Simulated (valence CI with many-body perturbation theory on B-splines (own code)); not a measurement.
The numbers below are computed, except where a source is named.
**Level structure of Am⁴⁵⁺**

Method: relativistic CI+MBPT: four valence electrons over a frozen Dirac-Fock core [Kr] 4d10, radial functions for each j: 8 s, 8 p, 9 d, 9 f, 6 g, 3 h, 2 i, with the one-electron correlation potential Σ1 (screened to all orders), the two-electron term Σ2, the three-electron term Σ3, Breit, model QED; selected single and double excitations, second order for the rest, scaled by the run's own slope (own B-spline code, finite nucleus).

The last digits are not significant, and no measured levels were compared; by estimate large intervals hold to a few tenths of a per cent, small ones and those within an open d or f shell to about a per cent. Core correlation moves these levels by up to 9600 cm⁻¹, and in measured spectra 5 to 20 % of such shifts remained as error; rates that hang on mixing are uncertain with them. Only levels of the ground parity were solved; by the run's estimate the other parity begins above the list, which can be wrong where configurations are misplaced.

Levels 1 to 45 of 68, with energies above the lowest level, (4f5/2^4) J=4. "Leading %" is the weight of the configuration and term that name the level; weights of strongly mixed levels are sums over their largest components and can fall short, so below about 35 % the name and the second component can differ from the true leading terms, or belong to a minority configuration. In the jj column 3d3/2^4 stands for four electrons in 3d with j = 3/2.

```tsv
No.	Configuration	Term	J	E (eV)	Leading %	Second component	g	Leading jj
1	4f⁴	⁵I	4	0.000	44	37 % 4f⁴ ³H	0.754	4f5/2^4 (92 %)
2	4f⁴	³F	2	5.866	37	18 % 4f⁴ ³D	0.860	4f5/2^4 (98 %)
3	4f⁴	⁵I	5	13.474	72	23 % 4f⁴ ³H	0.935	4f5/2^3 4f7/2 (95 %)
4	4f⁴	⁵I	4	17.103	33	21 % 4f⁴ ³G	0.958	4f5/2^3 4f7/2 (90 %)
5	4f⁴	³P	0	17.811	57	32 % 4f⁴ ⁵D		4f5/2^4 (95 %)
6	4f⁴	⁵F	1	18.234	62	32 % 4f⁴ ³D	0.240	4f5/2^3 4f7/2 (98 %)
7	4f⁴	³K	6	18.322	40	37 % 4f⁴ ⁵I	0.974	4f5/2^3 4f7/2 (87 %)
8	4f⁴	³K	7	19.537	36	34 % 4f⁴ ³L	0.991	4f5/2^3 4f7/2 (93 %)
9	4f⁴	³G	3	19.851	43	27 % 4f⁴ ⁵F	0.970	4f5/2^3 4f7/2 (98 %)
10	4f⁴	⁵G	2	20.237	41	15 % 4f⁴ ³F	0.762	4f5/2^3 4f7/2 (98 %)
11	4f⁴	³M	8	20.314	31	25 % 4f⁴ ¹L	1.004	4f5/2^3 4f7/2 (96 %)
12	4f⁴	⁵G	3	20.938	41	28 % 4f⁴ ³F	1.051	4f5/2^3 4f7/2 (98 %)
13	4f⁴	³P	2	22.063	30	24 % 4f⁴ ⁵S	1.341	4f5/2^3 4f7/2 (93 %)
14	4f⁴	³G	5	24.308	25	22 % 4f⁴ ³I	1.064	4f5/2^3 4f7/2 (92 %)
15	4f⁴	³F	4	27.592	25	20 % 4f⁴ ⁵F	1.136	4f5/2^3 4f7/2 (86 %)
16	4f⁴	⁵D	1	30.203	64	36 % 4f⁴ ³P	1.492	4f5/2^3 4f7/2 (96 %)
17	4f⁴	⁵I	6	30.438	53	32 % 4f⁴ ³K	0.996	4f5/2^2 4f7/2^2 (90 %)
18	4f⁴	⁵G	4	31.682	26	17 % 4f⁴ ³F	1.112	4f5/2^3 4f7/2 (74 %)
19	4f⁴	⁵I	7	32.956	52	36 % 4f⁴ ³L	1.045	4f5/2^2 4f7/2^2 (88 %)
20	4f⁴	³H	6	33.026	33	22 % 4f⁴ ³K	1.070	4f5/2^3 4f7/2 (86 %)
21	4f⁴	⁵G	5	34.182	29	26 % 4f⁴ ³G	1.159	4f5/2^3 4f7/2 (61 %)
22	4f⁴	³M	8	34.346	39	32 % 4f⁴ ⁵I	1.064	4f5/2^2 4f7/2^2 (91 %)
23	4f⁴	⁵D	2	34.549	36	14 % 4f⁴ ⁵S	1.307	4f5/2^3 4f7/2 (56 %)
24	4f⁴	⁵D	3	34.879	28	21 % 4f⁴ ³F	1.175	4f5/2^3 4f7/2 (66 %)
25	4f⁴	³H	4	35.174	29	21 % 4f⁴ ⁵G	0.998	4f5/2^2 4f7/2^2 (94 %)
26	4f⁴	³I	5	35.910	21	16 % 4f⁴ ⁵F	1.061	4f5/2^2 4f7/2^2 (86 %)
27	4f⁴	⁵F	2	36.118	50	32 % 4f⁴ ¹D	0.984	4f5/2^2 4f7/2^2 (94 %)
28	4f⁴	³G	3	36.393	45	27 % 4f⁴ ⁵F	0.962	4f5/2^2 4f7/2^2 (95 %)
29	4f⁴	³P	1	37.433	62	24 % 4f⁴ ⁵F	1.014	4f5/2^2 4f7/2^2 (97 %)
30	4f⁴	⁵S	2	38.256	29	24 % 4f⁴ ¹D	1.273	4f5/2^2 4f7/2^2 (78 %)
31	4f⁴	³M	9	38.291	71	29 % 4f⁴ ³L	1.033	4f5/2^2 4f7/2^2 (100 %)
32	4f⁴	³L	8	38.609	62	33 % 4f⁴ ¹L	1.009	4f5/2^2 4f7/2^2 (97 %)
33	4f⁴	³F	4	39.040	46	16 % 4f⁴ ⁵F	1.190	4f5/2^2 4f7/2^2 (94 %)
34	4f⁴	³P	0	39.517	91	8 % 4f⁴ ⁵D		4f5/2^2 4f7/2^2 (98 %)
35	4f⁴	³H	5	39.694	44	20 % 4f⁴ ³I	1.046	4f5/2^2 4f7/2^2 (88 %)
36	4f⁴	³F	2	40.085	40	27 % 4f⁴ ⁵G	0.740	4f5/2^2 4f7/2^2 (96 %)
37	4f⁴	³I	6	40.141	54	29 % 4f⁴ ³H	1.037	4f5/2^2 4f7/2^2 (96 %)
38	4f⁴	³I	7	41.398	42	32 % 4f⁴ ¹K	1.046	4f5/2^2 4f7/2^2 (94 %)
39	4f⁴	³F	3	41.635	38	38 % 4f⁴ ³D	1.114	4f5/2^2 4f7/2^2 (82 %)
40	4f⁴	³H	4	42.202	26	22 % 4f⁴ ¹G	1.017	4f5/2^2 4f7/2^2 (71 %)
41	4f⁴	³H	6	42.228	36	32 % 4f⁴ ¹I	1.058	4f5/2^2 4f7/2^2 (84 %)
42	4f⁴	³M	10	43.345	52	48 % 4f⁴ ¹N	1.045	4f5/2^2 4f7/2^2 (94 %)
43	4f⁴	³H	4	44.343	39	25 % 4f⁴ ³F	1.100	4f5/2^2 4f7/2^2 (97 %)
44	4f⁴	³K	6	44.878	39	36 % 4f⁴ ⁵G	1.082	4f5/2^2 4f7/2^2 (89 %)
45	4f⁴	³I	5	45.642	30	27 % 4f⁴ ³H	1.017	4f5/2^2 4f7/2^2 (79 %)
```

Where two levels of one J and parity lie close, their mixing, g and order are uncertain.

The ionisation energy to 4f³ ⁴I°9/2 of the next ion comes out as 2253.9 eV (NIST: 2240 ± 110 eV (theoretical)). All 68 levels together are meant to be complete up to 56.044 eV.

Timing: the run behind this took 3.6 min on one thread of Intel Xeon at 2.3 GHz. The host was shared with other jobs, which can slow a run.
